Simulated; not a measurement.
Gd7+, 57 electrons, occupied as [Kr] 4d10 4f6 5s2 5p3 (the NIST ground configuration). All-electron calculation, scalar-relativistic Kohn-Sham, PBE, spin-polarised, spherical densities, point nucleus; open shells are filled with parallel spins first (spin-orbit coupling, left out, can overturn this in heavy ions). Program: a radial shooting solver on a logarithmic mesh with Libxc functionals.

Local quantities along the radius. ELF = 1/(1 + alpha^2) is the electron localisation function; alpha = (tau - tau_W)/tau_unif compares the Pauli kinetic energy density with that of the uniform gas (summed over spins). tau is taken from the large components.

```
   r/bohr * ELF (the largest magnitude, 0.999, reaches the edge; | marks zero)
 0.000784 |                                                      *
0.0008982 |                                                      *
 0.001029 |                                                      *
 0.001179 |                                                      *
 0.001362 |                                                      *
  0.00156 |                                                      *
 0.001787 |                                                      *
 0.002048 |                                                      *
 0.002346 |                                                      *
 0.002688 |                                                      *
 0.003079 |                                                      *
 0.003528 |                                                      *
 0.004074 |                                                      *
 0.004668 |                                                      *
 0.005348 |                                                      *
 0.006127 |                                                      *
 0.007019 |                                                      *
 0.008042 |                                                      *
 0.009213 |                                                     *
  0.01056 |                                                     *
  0.01219 |                                                    *
  0.01397 |                                                   *
    0.016 |                                                *
  0.01833 |                                          *
    0.021 |                                   *
  0.02406 |                          *
  0.02757 |                    *
  0.03158 |                 *
  0.03648 |                  *
  0.04179 |                        *
  0.04788 |                               *
  0.05485 |                                     *
  0.06284 |                                        *
    0.072 |                                       *
  0.08249 |                                    *
   0.0945 |                            *
   0.1091 |                    *
    0.125 |                  *
   0.1433 |                      *
   0.1641 |                               *
    0.188 |                                      *
   0.2154 |                                        *
   0.2468 |                                     *
   0.2828 |                         *
   0.3266 |             *
   0.3741 |             *
   0.4286 |                        *
   0.4911 |                                    *
   0.5626 |                                       *
   0.6446 |                                     *
   0.7385 |                               *
   0.8461 |                       *
   0.9771 |                   *
    1.119 |                     *
    1.283 |                            *
    1.469 |                                 *
    1.684 |                                 *
    1.929 |                           *
     2.21 |               *
    2.532 |     *
    2.924 |*
     3.35 *
    3.838 *
```

On this mesh the ELF has minima near r = 0.032, 0.13, 0.37, 0.98 bohr, which separate the shells, and maxima near 0.063 (0.74), 0.22 (0.74), 0.56 (0.73), 1.5 (0.62).

Time and hardware: the run behind this took 0.39 s of wall time on one thread (processor not recorded).
